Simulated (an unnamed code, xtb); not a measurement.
One start, two levels: Ga(Me)2(NH2) (intended: SMILES [CH3][Ga]([CH3])[NH2]), all coordinates scaled by 0.88.

```xyz
12

Ga     0.0421     0.1027    -0.0171
C      1.2109    -1.1637     0.4668
H      1.8708    -1.2990    -0.2196
H      0.7705    -2.0023     0.6290
H      1.6724    -0.9031     1.2687
C     -1.7210    -0.0762    -0.2655
H     -1.9238    -0.1761    -1.2000
H     -2.1896     0.6990     0.0568
H     -2.0590    -0.8509     0.1933
N      0.6424     1.5817    -0.2138
H      0.1765     2.2897    -0.4891
H      1.5077     1.7981    -0.2095
```
Charge 0, spin multiplicity 1.

With GFN2-xTB in xtb 6.7.1 the first stationary point (very flat minimum (lowest mode 8 cm⁻¹; its symmetry is not resolved)) lies 112.9 kcal/mol below the start; the intended bonds are there; point group C1.

Question: What does PBE0/def2-TZVP, restricted in the unnamed code give from the same start?

Answer: The same connectivity: the first stationary point (minimum) lies 105.5 kcal/mol below the start; the intended bonds are there; point group C1.
Bonds (Å): Ga1–C2 1.968, Ga1–C6 1.968, Ga1–N10 1.825, C2–H3 1.093, C2–H4 1.093, C2–H5 1.091, C6–H7 1.093, C6–H8 1.091, C6–H9 1.093, N10–H11 1.006, N10–H12 1.006; angles (°): C2–Ga1–C6 126.1, C2–Ga1–N10 116.9, C6–Ga1–N10 117.0, Ga1–C2–H3 110.3, Ga1–C2–H4 111.0, Ga1–C2–H5 111.7, H3–C2–H4 107.1, H3–C2–H5 108.1, H4–C2–H5 108.5, Ga1–C6–H7 110.7, Ga1–C6–H8 111.8, Ga1–C6–H9 110.5, H7–C6–H8 108.3, H7–C6–H9 107.1 (the first ones only).  Bonds are judged by distance (1.2 times the sum of covalent radii, 1.32 for bridging hydrogen, 1.5 where pieces are held stiffly; atoms across a flat four-ring of two O, N, S or halogen bridges, and doubly bridged s-block atoms, are not joined).
